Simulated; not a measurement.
Results of a calculation; reference values are marked as such.
Correlation energies from several functionals, in hartree. Species: Ac2+ [Rn] 7s1; Re [Xe] 4f14 5d5 6s2; As4+ [Ar] 3d10 4s1; Ba [Xe] 6s2. Level of theory: non-relativistic Kohn-Sham, PBE, spin-polarised, spherical densities, point nucleus (a radial shooting solver on a logarithmic mesh with Libxc functionals). Every spin shell is full or empty, so the densities are truly spherical. Functionals are evaluated on that one density, not self-consistently.

functional,Ac2+,Re,As4+,Ba
PW92,-9.2125,-7.6678,-2.7568,-5.3562
VWN5,-9.2489,-7.7000,-2.7701,-5.3786
PZ,-9.2236,-7.6677,-2.7527,-5.3572
Wigner,-4.6895,-3.9486,-1.5409,-2.9696
Chachiyo,-9.1163,-7.5774,-2.7180,-5.2879
PBE,-5.4383,-4.4751,-1.4458,-3.0091
PBEsol,-6.0819,-5.0207,-1.6534,-3.4026
LYP,-4.7573,-3.9926,-1.4516,-2.8321
P86,-6.1158,-5.0398,-1.6405,-3.4225
PW91,-5.8345,-4.8066,-1.5754,-3.2492
OP (B88),-4.6687,-3.8993,-1.4095,-2.7457
revTPSS,-5.4777,-4.5136,-1.4662,-3.0496
SCAN,-5.4759,-4.5381,-1.4470,-3.0165
r2SCAN,-5.4966,-4.5552,-1.4566,-3.0357
B95,-6.7952,-5.5422,-1.7592,-3.6881

Cost: 4 timed runs behind this needed 0.17 to 0.31 s of wall time each, on one thread of Arm Neoverse V2. The hosts were shared with other jobs.
